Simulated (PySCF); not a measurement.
Order these species by their calculated properties.

Species are written as SMILES; each is one conformer at its optimised geometry, gas phase, non-relativistic unless stated; the electronic structure was computed with PySCF and density fitting.

The conformers computed, where there is a choice (atom-mapped SMILES and torsion angles):
- `[H]/[N:4]=[C:3](\[CH:2]=[CH2:1])[O:5][CH:6]([F:7])[F:8]`: C1–C2–C3–N4 0°, C2–C3–O5–C6 179°, C3–O5–C6–F7 -143°
- `[CH3:1][O:2][SiH2:3][NH:4][C:5]([CH3:6])=[O:7]`: C1–O2–Si3–N4 180°, O2–Si3–N4–C5 -179°, Si3–N4–C5–C6 179°
- `[CH2:1]=[CH:2][CH2:3][NH:4][Si@@H:5]1[CH2:6][CH:7]=[N:8]1`: C1–C2–C3–N4 4°, C2–C3–N4–Si5 -81°, C3–N4–Si5–C6 -123°
- `[NH2:1][CH2:2][c:3]1[cH:4][cH:5][n:6]([SiH3:7])[cH:8]1`: N1–C2–C3–C4 -84°, H–N1–C2–C3 -59°, H–N1–C2–C3 58°
- `[CH:1]1=[N:2][Si@@H:3]([NH:4][CH:5]2[CH2:6][CH2:7]2)[CH2:8]1`: N2–Si3–N4–C5 -171°, Si3–N4–C5–C6 162°

(1) Rank by static isotropic polarisability, highest first (wB97X-D/def2-SVPD at GFN2-xTB geometries).
A. `C=CCN[Si@@H]1CC=N1`
B. `NCc1ccn([SiH3])c1`
C. `CO[SiH2]NC(C)=O`
D. `[H]/N=C(\C=C)OC(F)F`

(2) Give the two extremes of that set as polarisability volumes in Å³.

(3) Rank by dipole moment, lowest first (wB97X-D/def2-SVPD at GFN2-xTB geometries).
A. `[H]/N=C(\C=C)OC(F)F`
B. `CO[SiH2]NC(C)=O`
C. `C(CN[Si@H]1N=CC1)=C`
D. `C1=N[Si@@H](NC2CC2)C1`

(4) Rank by lowest singlet excitation, highest first (TDDFT wB97X-D/def2-SVPD at GFN2-xTB geometries).
A. `NCc1ccn([SiH3])c1`
B. `CO[SiH2]NC(C)=O`
C. `C=CCN[Si@@H]1CC=N1`
D. `[H]/N=C(\C=C)OC(F)F`

(5) Give the two extremes of that set as wavelengths.

(6) Rank by electronic spatial extent ⟨r²⟩ about the centre of nuclear charge, lowest first (wB97X-D/def2-SVPD at GFN2-xTB geometries).
A. `C1=N[Si@@H](NC2CC2)C1`
B. `NCc1ccn([SiH3])c1`
C. `O(/C(C=C)=N/[H])C(F)F`
D. `CO[SiH2]NC(C)=O`
E. `C=CCN[Si@@H]1CC=N1`

(7) Rank by HOMO energy, lowest first (wB97X-D/def2-SVPD at GFN2-xTB geometries).
A. `CO[SiH2]NC(C)=O`
B. `C1=N[Si@@H](NC2CC2)C1`
C. `[H]/N=C(\C=C)OC(F)F`
D. `C=CCN[Si@@H]1CC=N1`
E. `NCc1ccn([SiH3])c1`

(8) Give the two extremes of that set in hartree.

(9) Rank by lowest triplet excitation (Tamm–Dancoff), highest first (TDA wB97X-D/def2-SVPD at GFN2-xTB geometries).
A. `NCc1ccn([SiH3])c1`
B. `CO[SiH2]NC(C)=O`
C. `C=CCN[Si@@H]1CC=N1`
D. `[H]/N=C(\C=C)OC(F)F`

(10) By how much do the two ends of that ranking differ?

## Answers

(1) B (98.7 au), A (93.7 au), C (75.5 au), D (62.6 au).

(2) `[H]/N=C(\C=C)OC(F)F`: 9.28 Å³; `NCc1ccn([SiH3])c1`: 14.62 Å³.

(3) C (2.34 D), D (2.64 D), B (3.26 D), A (4.19 D).

(4) A (5.96 eV), B (5.84 eV), D (5.28 eV), C (4.41 eV).

(5) `C=CCN[Si@@H]1CC=N1`: 281 nm; `NCc1ccn([SiH3])c1`: 208 nm.

(6) C (1126 bohr²), D (1287 bohr²), E (1392 bohr²), B (1475 bohr²), A (1504 bohr²).

(7) C (-10.13 eV), A (-9.52 eV), D (-8.55 eV), B (-8.28 eV), E (-7.98 eV).

(8) `[H]/N=C(\C=C)OC(F)F`: -0.372 Eh; `NCc1ccn([SiH3])c1`: -0.293 Eh.

(9) B (5.40 eV), A (4.32 eV), C (3.84 eV), D (3.69 eV).

(10) By 1.71 eV, between `CO[SiH2]NC(C)=O` and `[H]/N=C(\C=C)OC(F)F`.

The pairwise dispersion term of wB97X-D wasn't added to the energies; at a given geometry it leaves orbitals and properties as they are.

Timing: 5 timed runs behind this (TDDFT wB97X-D/def2-SVPD; inputs of 13 to 18 atoms) took 46 s to 2.1 min of wall time each (median 74 s), on one thread of Arm Neoverse N1 or Arm Neoverse V1. The hosts were shared, so the times are rough.
